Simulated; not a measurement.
C₆H₁₅NbO₃Se⁻, that is NbSe(OEt)3 with one electron more. Charge -1, multiplicity 2. Geometry r2SCAN-D4/def2-SVP, that of the neutral singlet; atoms count from 1.

```xyz
26

Nb    0.0796    0.0018    0.0644
Se   -1.5806   -0.1569   -1.5355
O    -0.4132   -1.0192    1.5608
C    -1.3430   -1.8974    2.1628
C    -1.4164   -3.2166    1.4209
H    -1.0242   -2.0504    3.2096
H    -2.3336   -1.4068    2.1847
H    -2.1383   -3.8913    1.9077
H    -1.7404   -3.0529    0.3810
H    -0.4326   -3.7114    1.4090
O     0.2783    1.8042    0.5518
C    -0.1823    3.1341    0.4175
C    -1.5762    3.2950    0.9894
H     0.5373    3.7885    0.9416
H    -0.1661    3.4101   -0.6531
H    -1.9156    4.3379    0.8870
H    -2.2862    2.6449    0.4541
H    -1.5916    3.0285    2.0578
O     1.6854   -0.6498   -0.6580
C     2.3693   -1.1599   -1.7852
C     2.4759   -0.1204   -2.8826
H     3.3710   -1.4814   -1.4475
H     1.8360   -2.0575   -2.1492
H     3.0195   -0.5302   -3.7484
H     1.4723    0.1871   -3.2166
H     3.0155    0.7701   -2.5239
```

In the def2 sets Nb takes a core potential; there is no spin–orbit coupling. The highest occupied level of the charge -1 doublet lies above zero (up to 1.89 eV). By energy differences it is unbound by 0.25 eV (vertical, to the charge 0 singlet, at PBE0-D4/def2-SVP) and held by the finite basis.

Q: Estimate the Mulliken populations from the PBE0/def2-SVP orbitals of the program.

A: 
| atom | charge (e) | spin (α − β) | d electrons |
| --- | --- | --- | --- |
| Nb1 | 0.72 | 0.84 | 3.22 |
| Se2 | -0.63 | 0.10 | – |
| O3 | -0.57 | 0.01 | – |
| C4 | 0.21 | 0.01 | – |
| C5 | -0.12 | 0.00 | – |
| H6 | -0.01 | 0.00 | – |
| H7 | 0.02 | 0.00 | – |
| H8 | 0.00 | 0.00 | – |
| H9 | 0.08 | 0.00 | – |
| H10 | 0.03 | 0.00 | – |
| O11 | -0.56 | 0.01 | – |
| C12 | 0.21 | 0.02 | – |
| C13 | -0.12 | 0.00 | – |
| H14 | -0.01 | 0.00 | – |
| H15 | 0.02 | 0.00 | – |
| H16 | -0.01 | 0.00 | – |
| H17 | 0.08 | 0.00 | – |
| H18 | 0.03 | 0.00 | – |
| O19 | -0.57 | 0.00 | – |
| C20 | 0.21 | 0.00 | – |
| C21 | -0.12 | 0.00 | – |
| H22 | -0.01 | 0.00 | – |
| H23 | 0.02 | 0.00 | – |
| H24 | 0.00 | 0.00 | – |
| H25 | 0.08 | 0.00 | – |
| H26 | 0.03 | 0.00 | – |
Mulliken values and Mayer orders depend strongly on the basis.

Q: Where does the spin sit?

A: Summed by element: Nb 0.84, Se 0.10, O 0.02, C 0.03, H 0.01, of 1 unpaired in all. Largest on single atoms: Nb1 0.84, Se2 0.10, C12 0.02.

Q: And the Mayer bond orders between bonded heavy atoms (over 0.3)?

A: Nb1–Se2 1.98 (2.31 Å); Nb1–O3 1.00 (1.88 Å); Nb1–O11 1.00 (1.88 Å); Nb1–O19 0.98 (1.88 Å); O3–C4 0.97 (1.41 Å); C4–C5 1.09 (1.52 Å); O11–C12 0.97 (1.41 Å); C12–C13 1.09 (1.52 Å); O19–C20 0.98 (1.41 Å); C20–C21 1.09 (1.52 Å).
